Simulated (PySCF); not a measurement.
Work out the structure from these simulated measurements.

Elements present: C, F, H, N and S. Monoisotopic mass: 167.9969 u.

* 1H NMR: chemical shifts (computed TMS as zero) by class: 6.96 (1 H), 4.57 (2 H) ppm [GIAO B97-2/pcSseg-2]
* 13C NMR: chemical shifts (computed TMS as zero) by class: 175.9 (1 C), 151.5 (1 C), 131.3 (1 C), 116.3 (1 C) ppm [GIAO B97-2/pcSseg-2]
* Dipole: 4.44 D [B97-2/pcSseg-2]
* NMR, other nuclei: isotropic shieldings of nuclei other than C and H, by class: -25 (1 N), 181 (1 N), 255 (3 F), 302 (1 S) ppm [GIAO B97-2/pcSseg-2]
* Rotational structure: rotational constants A, B, C: 2.388, 0.747, 0.632 GHz [PBE0-D3(BJ)/def2-TZVP]

The electronic properties come from PySCF, for the isolated species, density fitting. Levels stand in brackets. Isolated species at its PBE0-D3(BJ)/def2-TZVP geometry, gas phase. Each NMR value is the plain mean over a class of atoms that symmetry, rotation or inversion makes alike.

Question: Which formula fits the mass and the elements?

Answer: C4H3F3N2S (calculated 167.9969). No other formula that holds each of these elements comes within 0.0003 u with a fitting electron parity and a possible valence count.

Question: Give a SMILES that accounts for the data.

Answer: Numbering: `[NH2:1][c:2]1[n:3][c:4]([C:5]([F:6])([F:7])[F:8])[cH:9][s:10]1`. Its formula, C4H3F3N2S, gives 3 degrees of unsaturation: 1 ring and 2 π bonds in the structure found (Kekulé form). 4 carbons fall into 4 classes; from least to most shielded: aromatic carbon bearing nitrogen [C2] (175.9 ppm), substituted aromatic carbon [C4] (151.5 ppm), CF3 carbon [C5] (131.3 ppm), aromatic CH next to a ring sulfur [C9] (116.3 ppm). Hydrogen classes from least to most shielded: 1 H on an aromatic CH next to a ring sulfur, C9 (6.96 ppm), 2 H on an aniline-type nitrogen, N1 (4.57 ppm, a mean of values up to 0.6 ppm apart in this geometry). The other shieldings belong to: -25 ppm, pyridine-type nitrogen [N3]; 181 ppm, aniline-type nitrogen [N1]; 255 ppm, fluorine of a CF3 group [F6/F7/F8]; 302 ppm, thiophene-type sulfur [S10]. By its constants the optimised geometry is an asymmetric top. Structure: `n1c(scc1C(F)(F)F)N`. The assignments are read from this structure; whether some other isomer fits the data as well wasn't checked.

Shape of the structure used: `[NH2:1][c:2]1[n:3][c:4]([C:5]([F:6])([F:7])[F:8])[cH:9][s:10]1`: N3–C4–C5–F6 60°, H–N1–C2–N3 16°, H–N1–C2–N3 155°.

Wall times with 13 atoms in the input: B97-2/pcSseg-2 NMR shielding, 49 s; PBE0-D3(BJ)/def2-TZVP geometry optimisation, 5.1 min. They ran on 2 threads of AMD EPYC 7B13. Each time covers all that its run computed. The hosts were shared, so the times are rough.
